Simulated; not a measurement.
Reactions of `COB(O)O`.

Isolated molecules relaxed with PBE0-D4/def2-TZVP; ΔE leaves out vibrations. CCSD(T)/CBS is the MP2 limit (def2-TZVPP, def2-QZVPP) plus CCSD(T) − MP2 in def2-TZVPP, frozen cores. This one scheme is used for every species. DFT in def2-TZVPP. For Ge outer-core shells are correlated without core-valence functions, which leaves a few kJ/mol of doubt a bond. Scalar relativity is left out up to krypton. One conformer a species, not always the lowest.

```csv
reaction,CCSD(T)/CBS(def2) (kJ/mol)
`COB(O)O` + `N=C(O)F` → `C/N=C(/O)F` + `OB(O)O`,-26
`COB(O)O` + `C=CCO` → `C=CCOB(O)O` + CH₃OH,5
`COB(O)O` + H₂O → `OB(O)O` + CH₃OH,?
`COB(O)O` + H–F → `OB(O)F` + CH₃OH,?
`COB(O)O` + `C[CH](C)[Ge][F]` → `COB(O)C(C)C` + `[OH][Ge][F]`,0
`COB(O)O` + `OC1(O)BC1` → `COC1(O)BC1` + `OB(O)O`,-12
```

**Question.** Fill in the missing values. (Best estimate.)

**Answer.** The program gave: `COB(O)O` + H₂O → `OB(O)O` + CH₃OH: +5.3 kJ/mol; `COB(O)O` + H–F → `OB(O)F` + CH₃OH: -9.8 kJ/mol.

Largest T1 diagnostic: 0.015, for `[OH][Ge][F]`.

Wall-clock times of runs on species here: PBE0-D4/def2-TZVP vibrational analysis (11 runs), 0.8 s to 3.3 min each. They ran on 2 to 4 threads of various Arm Neoverse and Intel Xeon processors (where recorded). Some shared hosts; development build.
